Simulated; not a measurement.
ZnMe(CN) (C₂H₃NZn). The state is a singlet with charge 0. Geometry relaxed at B3LYP-D4/def2-SVP.

```xyz
7

Zn   -0.407    0.304    0.226
C     1.009   -0.752   -0.561
H     1.969   -0.558   -0.055
H     1.130   -0.509   -1.629
H     0.788   -1.828   -0.477
C    -1.818    1.355    1.011
N    -2.670    1.989    1.485
```

Estimate the harmonic wavenumbers at RKS B3LYP-D4/def2-SVP (unscaled). Is this a minimum?

101, 101, 257, 257, 424, 591, 699, 699, 1208, 1431, 1431, 2307, 3033, 3129, 3129 cm⁻¹. Yes, no mode is imaginary beyond noise. Zero-point energy 112.4 kJ/mol. It took 84 s on 4 threads of Intel Xeon on a shared host.
